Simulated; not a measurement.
Total energies of TiCp(NH2)3 (C5H11N3Ti) from the program at PBE0-D4/def2-TZVP, gas phase (1 Eh = 27.2114 eV = 2625.5 kJ/mol). The reference geometry is relaxed at B3LYP-D4/def2-SVP.

```xyz
20

Ti   -0.1500    0.0493    0.5847
C     1.3727    0.5361   -1.2221
C     0.1018    1.0646   -1.5847
C    -0.7910   -0.0190   -1.7506
C    -0.0757   -1.2203   -1.4857
C     1.2634   -0.8762   -1.1803
H     2.2651    1.1203   -0.9998
H    -0.1407    2.1203   -1.6888
H    -1.8508    0.0514   -1.9909
H    -0.4875   -2.2284   -1.5047
H     2.0528   -1.5730   -0.9050
N    -1.6661   -0.9770    1.0752
H    -2.3258   -0.6095    1.7571
H    -2.0423   -1.8214    0.6522
N    -0.6110    1.7590    1.2625
H    -1.1613    2.4873    0.8128
H    -0.1598    2.1319    2.0939
N     1.2074   -0.4900    1.7926
H     0.9832   -1.0411    2.6185
H     2.2158   -0.4643    1.6632
```

```json
{"state": "charge 0 singlet", "geometry": "reference", "energy (Eh)": "-1210.51575"}
{"state": "charge 1 doublet", "geometry": "reference", "energy (Eh)": "-1210.21716"}
{"state": "free Ti atom (triplet)", "geometry": "–", "energy (Eh)": "-849.14317"}
{"state": "free C atom (triplet)", "geometry": "–", "energy (Eh)": "-37.80537"}
{"state": "free H atom (doublet)", "geometry": "–", "energy (Eh)": "-0.50104"}
{"state": "free N atom (quartet)", "geometry": "–", "energy (Eh)": "-54.54382"}
```

**Question.** Work out the vertical ionisation energy to the doublet.

**Answer.** E(charge 1 doublet) − E(charge 0 singlet) = -1210.21716 − (-1210.51575) = 0.29859 Eh = 8.13 eV. For comparison, −ε of the highest occupied level is 6.48 eV at this level, 1.65 eV less.

**Question.** What is the binding energy per atom against free atoms?

**Answer.** Atoms: 1 × (-849.14317) + 5 × (-37.80537) + 11 × (-0.50104) + 3 × (-54.54382) = -1207.31292 Eh. Binding: -1207.31292 − (-1210.51575) = 3.20283 Eh = 87.15 eV, or 4.36 eV for each of 20 atoms (no zero-point energy, no counterpoise term).

Time and hardware: of two timed runs behind this (PBE0-D4/def2-TZVP single point; inputs of 20 atoms), the shorter took 14 s of wall time and the longer 63 s, on 4 threads of Arm Neoverse V1. Launch command: `dft run in.yaml --threads 4 --pin off --events-out ev --progress --plain --max-ram 4787MiB`. The hosts were shared with other jobs. The program was a development build.
